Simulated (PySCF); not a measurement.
**Nonlinear optical response: `[C-]#[N+]c1ccc(C)s1`, C$_{6}$H$_{5}$NS**

Geometry:
```csv
atom,x (Å),y (Å),z (Å)
C1,3.918,0.970,1.087
N2,2.841,0.650,0.759
C3,1.610,0.280,0.381
C4,1.258,-0.848,-0.305
C5,-0.129,-0.918,-0.538
C6,-0.825,0.140,-0.037
C7,-2.288,0.393,-0.096
S8,0.225,1.274,0.750
H9,1.969,-1.588,-0.624
H10,-0.597,-1.732,-1.063
H11,-2.782,-0.409,-0.640
H12,-2.710,0.450,0.907
H13,-2.495,1.338,-0.599
```

Method: PySCF, quadratic response PBE0/def2-SVPD first hyperpolarisability, Taylor convention, gas phase. Geometry: GFN2-xTB.

(1) Give β for the processes computed.

(2) Which lowest excitations, dipole and polarisabilities go with it?

Answers

(1) In au, Taylor convention; the vector part is βᵢ = ⅓ Σⱼ (βᵢⱼⱼ + βⱼᵢⱼ + βⱼⱼᵢ); β∥ is 3/5 of the vector part along the dipole, the dipole points from − to +:
```tsv
process	λ (nm)	β vector norm	β∥	β HRS	depolarisation ratio
static β(0;0,0)	∞	441.9	264.6	194.2	4.18
second harmonic β(−2ω;ω,ω)	1064	575.3	344.9	250.9	4.35
Pockels β(−ω;ω,0)	1064	479.4	287.2	–	–
second harmonic β(−2ω;ω,ω)	800	743.6	446.1	321.9	4.51
Pockels β(−ω;ω,0)	800	512.4	307.1	–	–
```

(2) S1 4.84 eV (f = 0.292); S2 5.17 eV (f = 0.000); S3 5.48 eV (f = 0.062); dipole 4.82 D; isotropic α 96.2 au static, 97.6 au at 1064 nm, 98.8 au at 800 nm, 102.6 au at 532 nm, 109.4 au at 400 nm.

Run time: the PySCF run behind this (13 atoms in its input) took 37 s on one thread of Arm Neoverse V2, with a peak memory of 0.7 GiB. The host was shared, so the time is rough.
